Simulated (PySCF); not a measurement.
One molecule, a ladder of functionals, a line

Molecule: `InChI=1S/C2H9GeN/c1-3-4-2/h4H,3H2,1-2H3`.

Mapped SMILES: `[CH3:1][NH:2][GeH2:3][CH3:4]`; H(Xn) means a hydrogen on atom n.

GIAO shieldings (ppm, equivalent atoms averaged) in PySCF 2.14 on the PBE0-D3(BJ)/def2-SVP geometry, basis pcSseg-2, gas phase, non-relativistic:

```csv
functional,exact exchange (%),σ(C1),σ(N2),σ(Ge3)
BLYP,0,139.0,228.0,1308.1
BP86,0,143.5,235.3,1323.4
PBE,0,144.0,235.5,1333.1
B3LYP,20,144.4,238.3,1359.0
mPW1PW91,25,149.3,246.2,1389.4
BHandHLYP,50,151.1,250.2,1433.5
HF,100,160.4,265.4,1551.7
```

**Question.** Fit each shielding as a line in the percentage of exact exchange.

**Answer.** σ(C1) = 142.3 + 0.18 x (rms 1.8 ppm); σ(N2) = 233.6 + 0.33 x (rms 3.0 ppm); σ(Ge3) = 1321.4 + 2.30 x (rms 8.5 ppm). The functionals also differ in their semilocal parts, which the line can't hold; Hartree–Fock has no correlation at all.

**Question.** What does the line predict for PBE0 (25 %), and what does the run give?

**Answer.** σ(C1): 146.8 predicted, 150.1 computed; σ(N2): 241.8 predicted, 247.1 computed; σ(Ge3): 1378.9 predicted, 1395.6 computed ppm.

Timing: 8 timed runs behind this (inputs of 13 atoms) took 21 to 45 s of wall time each (median 33 s), on one thread of Arm Neoverse V2. Of these: HF/pcSseg-2 NMR shielding, 21 s; PBE0/pcSseg-2 NMR shielding, 31 s; PBE/pcSseg-2 NMR shielding, 44 s; BLYP/pcSseg-2 NMR shielding, 45 s. This isn't a like-for-like benchmark. The hosts were shared with other jobs.
